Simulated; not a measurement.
Trial structure: C2H7OSi (intended: SMILES C[Si](C)O), torsions set: C1-Si2-C3-H8 = 180 deg, C1-Si2-O4-H11 = 60 deg.

```xyz
11

C      1.5671    -0.4199     0.1663
Si    -0.0044     0.5419     0.6304
C     -1.6175    -0.3811     0.1944
O      0.1112     1.9135    -0.2765
H      2.4229    -0.1101     0.7542
H      1.4252    -1.4859     0.3154
H      1.8076    -0.2501    -0.8803
H     -2.4829     0.2157     0.4820
H     -1.6907    -1.3337     0.7133
H     -1.6891    -0.5816    -0.8713
H      0.1504     1.8910    -1.2279
```
Charge 0, spin multiplicity 2.

Does this structure survive relaxation with PBE0/def2-TZVP, unrestricted, and what comes out?

After 27 energy evaluations the energy has fallen by 4.59 kcal/mol and the intended bonds are there. The end point (C1): minimum. The set torsions now read 180, -59°.

Final geometry:
```xyz
11

C      1.4973    -0.4798     0.0993
Si    -0.0352     0.5409     0.4747
C     -1.5997    -0.4288     0.1541
O     -0.1316     1.8597    -0.5317
H      2.4143     0.0902     0.2650
H      1.5340    -1.3635     0.7414
H      1.4832    -0.8119    -0.9447
H     -2.4836     0.1721     0.3757
H     -1.6327    -1.3293     0.7715
H     -1.6455    -0.7286    -0.8984
H      0.5993     2.4787    -0.5070
```

At the end point <S²> = 0.75. Bonds are judged by distance (1.2 times the sum of covalent radii, 1.32 for bridging hydrogen, 1.5 where pieces are held stiffly; atoms across a flat four-ring of two O, N, S or halogen bridges, and doubly bridged s-block atoms, are not joined).
